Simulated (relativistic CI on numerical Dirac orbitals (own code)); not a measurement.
## Energy levels of Mt LXXIII

Computed by Dirac-Coulomb-Breit CI, separate exchange-only KLI orbitals for each configuration, a model potential for QED, unscaled Slater integrals (own radial code, finite nucleus).

Configuration list (outside the closed core [Ar] 3d10): 4s²4p⁶4d, 4s²4p⁶4f, 4s²4p⁵4d², 4s²4p⁵4d4f, 4s4p⁶4d², 4s4p⁶4d4f, 4s²4p⁶5s, 4s²4p⁶5p, 4p⁶4d³, 4p⁵4d⁴, 4p⁵4d³4f, 4s4p⁶4f², 4s4p⁵4f³, 4p⁶4f³. Double excitations out of closed p, d and f shells are left out; levels of such configurations are missing from the list, as are those of other unlisted configurations, and high levels can miss mixing partners.

The lowest level is 4s²4p⁶4d ²D3/2, with 100 % of that term; Hund's rules for 4s²4p⁶4d give ²D with J = 3/2, in agreement.

```tsv
No.	Configuration	Term	J	E (eV)	%	Next component (%)	jj configuration (%)
1	4s²4p⁶4d	²D	3/2	0.000	100		4d3/2 (100)
2	4s²4p⁶4d	²D	5/2	143.159	100		4d5/2 (100)
3	4p⁵4d²(3F)	⁴D°	3/2	287.816	34	27 ⁴F°	4p3/2^3 4d3/2^2 (100)
4	4p⁵4d²(3F)	⁴D°	1/2	292.246	76	21 ²P°	4p3/2^3 4d3/2^2 (98)
5	4p⁵4d²(3F)	⁴F°	5/2	294.628	32	24 ²D°	4p3/2^3 4d3/2^2 (99)
6	4p⁵4d²(3F)	²G°	7/2	295.951	35	28 ²F°	4p3/2^3 4d3/2^2 (100)
7	4p⁵4d²(1S)	²P°	3/2	312.105	37	18 ⁴P°	4p3/2^3 4d3/2^2 (99)
8	4p⁵4d²(3F)	⁴D°	5/2	425.451	47	21 ⁴P°	4p3/2^3 4d3/2 4d5/2 (99)
9	4p⁵4d²(3F)	⁴G°	9/2	430.436	69	21 ²G°	4p3/2^3 4d3/2 4d5/2 (100)
10	4p⁵4d²(3F)	⁴F°	7/2	432.566	43	30 ⁴D°	4p3/2^3 4d3/2 4d5/2 (99)
11	4p⁵4d²(3F)	⁴D°	3/2	436.445	47	34 ²D°	4p3/2^3 4d3/2 4d5/2 (99)
12	4p⁵4d²(3P)	⁴P°	5/2	436.953	37	34 ²F°	4p3/2^3 4d3/2 4d5/2 (99)
13	4p⁵4d²(1G)	²H°	11/2	438.365	76	24 ⁴G°	4p3/2^3 4d3/2 4d5/2 (100)
14	4p⁵4d²(3F)	²G°	7/2	439.471	45	30 ²F°	4p3/2^3 4d3/2 4d5/2 (100)
15	4p⁵4d²(3P)	²S°	1/2	443.582	36	29 ⁴P°	4p3/2^3 4d3/2 4d5/2 (100)
16	4p⁵4d²(1G)	²G°	7/2	448.135	34	33 ²F°	4p3/2^3 4d3/2 4d5/2 (99)
17	4p⁵4d²(3P)	⁴D°	5/2	448.599	47	40 ²D°	4p3/2^3 4d3/2 4d5/2 (99)
18	4p⁵4d²(3P)	⁴S°	3/2	451.419	38	28 ²D°	4p3/2^3 4d3/2 4d5/2 (99)
19	4p⁵4d²(1G)	²G°	9/2	452.380	66	20 ²H°	4p3/2^3 4d3/2 4d5/2 (100)
20	4p⁵4d²(1G)	²F°	5/2	457.630	47	39 4s²4p⁶4f ²F°	4p3/2^3 4d3/2 4d5/2 (60)
21	4p⁵4d²(3F)	²D°	3/2	475.232	47	24 ⁴F°	4p3/2^3 4d3/2 4d5/2 (99)
22	4p⁵4d²(3P)	²P°	1/2	483.723	74	20 ⁴D°	4p3/2^3 4d3/2 4d5/2 (98)
23	4s²4p⁶4f	²F°	5/2	512.701	59	32 4s²4p⁵4d² ²F°	4f5/2 (59)
24	4s²4p⁶4f	²F°	7/2	530.859	91	4 4s²4p⁵4d² ²F°	4f7/2 (91)
25	4p⁵4d²(3F)	⁴G°	11/2	572.783	76	24 ²H°	4p3/2^3 4d5/2^2 (100)
26	4p⁵4d²(1D)	²D°	5/2	578.294	53	19 ⁴P°	4p3/2^3 4d5/2^2 (100)
27	4p⁵4d²(3F)	⁴F°	9/2	581.306	52	41 ²G°	4p3/2^3 4d5/2^2 (100)
28	4p⁵4d²(1D)	²F°	7/2	586.020	49	41 ⁴D°	4p3/2^3 4d5/2^2 (96)
29	4p⁵4d²(1D)	²P°	1/2	588.681	60	26 ²S°	4p3/2^3 4d5/2^2 (100)
30	4p⁵4d²(1S)	²P°	3/2	605.777	55	23 ²D°	4p3/2^3 4d5/2^2 (100)
31	4p⁵4d²(3F)	²F°	7/2	608.245	45	27 ⁴D°	4p3/2^3 4d5/2^2 (94)
32	4p⁵4d²(3P)	²P°	3/2	623.242	57	17 ²D°	4p3/2^3 4d5/2^2 (98)
33	4p⁵4d²(3F)	²D°	5/2	626.807	58	15 ²F°	4p3/2^3 4d5/2^2 (98)
34	4s²4p⁵4d4f	⁴G	5/2	757.032	83	12 ²F	4p3/2^3 4d3/2 4f5/2 (100)
35	4s²4p⁵4d4f	²I	11/2	769.213	47	32 ⁴I	4p3/2^3 4d3/2 4f5/2 (100)
36	4s²4p⁵4d4f	⁴H	7/2	770.966	35	35 ⁴G	4p3/2^3 4d3/2 4f5/2 (97)
37	4s²4p⁵4d4f	⁴F	3/2	774.205	33	26 ²D	4p3/2^3 4d3/2 4f5/2 (99)
38	4s²4p⁵4d4f	⁴D	1/2	774.808	62	33 ²P	4p3/2^3 4d3/2 4f5/2 (99)
39	4s²4p⁵4d4f	⁴H	9/2	776.059	31	31 ²H	4p3/2^3 4d3/2 4f5/2 (100)
40	4s²4p⁵4d4f	²D	5/2	776.644	29	25 ⁴F	4p3/2^3 4d3/2 4f5/2 (98)
41	4s²4p⁵4d4f	²F	7/2	779.921	32	27 ²G	4p3/2^3 4d3/2 4f5/2 (100)
42	4s²4p⁵4d4f	⁴F	3/2	785.540	68	16 ²D	4p3/2^3 4d3/2 4f5/2 (96)
43	4s²4p⁵4d4f	⁴F	5/2	786.647	31	28 ⁴G	4p3/2^3 4d3/2 4f5/2 (97)
44	4s²4p⁵4d4f	²H	9/2	791.597	39	28 ⁴H	4p3/2^3 4d3/2 4f5/2 (99)
45	4s²4p⁵4d4f	⁴G	7/2	793.812	30	27 ²G	4p3/2^3 4d3/2 4f5/2 (99)
46	4s²4p⁵4d4f	⁴P	1/2	796.265	44	25 ²S	4p3/2^3 4d3/2 4f5/2 (96)
47	4s²4p⁵4d4f	²D	5/2	802.506	35	20 ²F	4p3/2^3 4d3/2 4f5/2 (99)
48	4s²4p⁵4d4f	²P	3/2	804.267	29	23 ⁴D	4p3/2^3 4d3/2 4f5/2 (97)
49	4s²4p⁵4d4f	⁴D	7/2	817.251	28	24 ⁴F	4p3/2^3 4d3/2 4f7/2 (99)
50	4s²4p⁵4d4f	²H	11/2	821.070	38	29 ⁴G	4p3/2^3 4d3/2 4f7/2 (99)
51	4s²4p⁵4d4f	⁴F	9/2	823.348	39	35 ⁴G	4p3/2^3 4d3/2 4f7/2 (98)
52	4s²4p⁵4d4f	⁴I	13/2	826.788	47	41 ²I	4p3/2^3 4d3/2 4f7/2 (96)
53	4s²4p⁵4d4f	⁴D	7/2	827.727	30	22 ²F	4p3/2^3 4d3/2 4f7/2 (98)
54	4s²4p⁵4d4f	²F	5/2	827.741	39	21 ⁴D	4p3/2^3 4d3/2 4f7/2 (96)
55	4s²4p⁵4d4f	²G	9/2	830.290	37	28 ²H	4p3/2^3 4d3/2 4f7/2 (98)
56	4s²4p⁵4d4f	²F	5/2	834.787	50	24 ²D	4p3/2^3 4d3/2 4f7/2 (98)
57	4s²4p⁵4d4f	⁴G	9/2	835.364	31	23 ²H	4p3/2^3 4d3/2 4f7/2 (97)
58	4s²4p⁵4d4f	²D	3/2	836.919	27	26 ²P	4p3/2^3 4d3/2 4f7/2 (97)
59	4s²4p⁵4d4f	²G	7/2	836.922	41	18 ⁴D	4p3/2^3 4d3/2 4f7/2 (97)
60	4s²4p⁵4d4f	⁴H	11/2	839.625	36	29 ²H	4p3/2^3 4d3/2 4f7/2 (96)
61	4s²4p⁵4d4f	²G	7/2	839.993	30	22 ⁴D	4p3/2^3 4d3/2 4f7/2 (97)
62	4s²4p⁵4d4f	²D	3/2	841.160	45	29 ²P	4p3/2^3 4d3/2 4f7/2 (95)
63	4s²4p⁵4d4f	⁴P	5/2	843.448	36	27 ²D	4p3/2^3 4d3/2 4f7/2 (99)
64	4s²4p⁵4d4f	²P	1/2	844.513	47	28 ²S	4p3/2^3 4d3/2 4f7/2 (96)
65	4s²4p⁵4d4f	⁴F	5/2	915.609	31	28 ⁴D	4p3/2^3 4d5/2 4f5/2 (99)
66	4s²4p⁵4d4f	⁴F	7/2	917.286	38	19 ⁴G	4p3/2^3 4d5/2 4f5/2 (98)
67	4s²4p⁵4d4f	⁴P	3/2	917.765	40	25 ⁴D	4p3/2^3 4d5/2 4f5/2 (99)
68	4s²4p⁵4d4f	⁴H	11/2	919.460	42	41 ²H	4p3/2^3 4d5/2 4f5/2 (99)
69	4s²4p⁵4d4f	⁴G	9/2	921.877	41	22 ⁴F	4p3/2^3 4d5/2 4f5/2 (97)
70	4s²4p⁵4d4f	²F	5/2	923.899	36	21 ⁴D	4p3/2^3 4d5/2 4f5/2 (96)
```

Energies count from the lowest computed level; ° marks odd parity. Percentages are summed over parent terms; the parents shown are those of the largest component, closed shells are left out there. Filled j subshells are mostly left out of the jj labels.

The mean weight of the leading LS term, summed over parents, in these 70 levels is 47 %, and that of the leading jj configuration (from the same eigenvectors) 97 %, so jj coupling describes them better and the LS labels are nominal.

At this charge energies of transitions that change n are usually good to better than 1 %, and those within a shell (Δn = 0) to a few per cent.

LS names give the leading component of a level, which can be under half, so a name can repeat, a term be missing and a line seem to break the LS rules.

Cost: the run behind this took 1.5 s on one thread of Arm Neoverse V2. The host was shared with other jobs, which can slow a run.
